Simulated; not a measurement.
`[CH3][AlH][N]([SiH3])[SiH3]` + `[NH2][SnH2][OH]` → `[CH3][AlH][SnH2][OH]` + `NN([SiH3])[SiH3]`  (redistribution)

Isolated molecules relaxed with PBE0-D4/def2-TZVP; ΔE leaves out vibrations. CCSD(T)/CBS adds triple-zeta CCSD(T) − MP2 to the extrapolated MP2 energy (def2 sets, frozen cores). DFT in def2-TZVPP. B3LYP here is the variant with VWN-RPA as its local correlation; programs differ in this. def2 core potentials past Kr. For Sn outer-core shells are correlated without core-valence functions, which leaves a few kJ/mol of doubt a bond. One conformer a species, not always the lowest.

```tsv
level	ΔE (eV)	difference from CCSD(T)/CBS
PBE-D4	2.25	-0.34
r2SCAN-D4	2.50	-0.09
PBE0-D4	2.34	-0.25
B3LYP-D4	2.41	-0.18
ωB97X-V	2.44	-0.15
ωB97M-V	2.51	-0.08
B2PLYP	2.50	-0.09
PBE	2.20	-0.39
r2SCAN	2.49	-0.10
PBE0	2.30	-0.29
B3LYP	2.33	-0.26
HF/def2-TZVPP	2.52	-0.07
MP2/def2-TZVPP	2.71	0.12
SCS-MP2/def2-TZVPP	2.65	0.06
CCSD/def2-TZVPP	2.56	-0.03
CCSD(T)/def2-TZVPP	2.57	-0.02
HF/def2-QZVPP	2.55	-0.04
MP2/def2-QZVPP	2.73	0.14
SCS-MP2/def2-QZVPP	2.67	0.08
HF/CBS(def2)	2.55	-0.04
MP2/CBS(def2)	2.72	0.13
CCSD/CBS(def2)	2.57	-0.02
CCSD(T)/CBS	2.59	0
```

Largest T1 diagnostic among the species: 0.013.

From PBE to PBE0 (25 % exact exchange), in def2-TZVPP and without D4, ΔE moves by +0.09 eV. The D4 term adds +0.08 eV with B3LYP and +0.04 eV with PBE0; it sums over pairs of atoms, weighted by their polarisabilities, and B3LYP, whose exchange is more repulsive, gets the larger term. In def2-TZVPP, CCSD(T) changes the Hartree–Fock value by +0.06 eV (the triples alone add +0.02 eV) and MP2 changes it by +0.19 eV.

CCSD(T)/CBS has its own doubt, a few kJ/mol and more with outer-core shells, so smaller differences from it don't rank the levels.

Wall-clock times of runs on species here (8 to 15 atoms): PBE0-D4/def2-TZVPP single point (4 runs), 1.9 to 3.3 s each on 2 to 4 threads, plus one NVIDIA H100 GPU for one of the runs; PBE0-D4/def2-TZVP vibrational analysis (2 runs), 92 to 93 s each on 2 to 4 threads. They ran on various AMD EPYC, Arm Neoverse and Intel Xeon processors. The hosts and some GPUs were shared, and the program was a development build.
